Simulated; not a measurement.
Ts, configuration [Rn] 5f14 6d10 7s2 7p5 (a chosen configuration; the ground configuration is not known). All-electron calculation, Dirac Kohn-Sham, Wu-Cohen GGA, spin-unpolarised, spherical densities, finite nucleus; open shells fill j = l - 1/2 first; Fermi nuclear charge, rms radius 6.13 fm (estimated from 0.836 A^(1/3) + 0.57 fm). Program: a radial shooting solver on a logarithmic mesh with Libxc functionals.

Normalised radial functions P(r) = r R(r) (large component), r in bohr:

r	6d5/2	7p1/2
0.002129	0.0002	0.0406
0.003468	0.0007	0.0567
0.005604	0.0026	0.0776
0.009057	0.0090	0.0996
0.01464	0.0290	0.1069
0.02365	0.0816	0.0652
0.03823	0.1830	-0.0501
0.06178	0.2700	-0.1448
0.1006	0.1069	0.0063
0.1626	-0.3056	0.1946
0.2628	-0.1354	-0.1392
0.4248	0.5119	-0.1357
0.6865	-0.0951	0.3981
1.109	-0.9683	-0.1547
1.793	-0.6742	-0.7796
2.921	-0.1629	-0.5058
4.72	-0.0131	-0.1200
7.628	-0.0002	-0.0087

6d5/2: eigenvalue -27.238 eV, 3 radial nodes at r = 0.114, 0.288, 0.660 bohr, <r> = 1.40 bohr, 90 % of the charge inside 2.05 bohr. 7p1/2: eigenvalue -12.160 eV, 5 radial nodes at r = 0.0319, 0.0995, 0.227, 0.472, 1.02 bohr, <r> = 2.22 bohr, 90 % of the charge inside 3.25 bohr.

The run behind this took 0.29 s of wall time on one thread (processor not recorded).
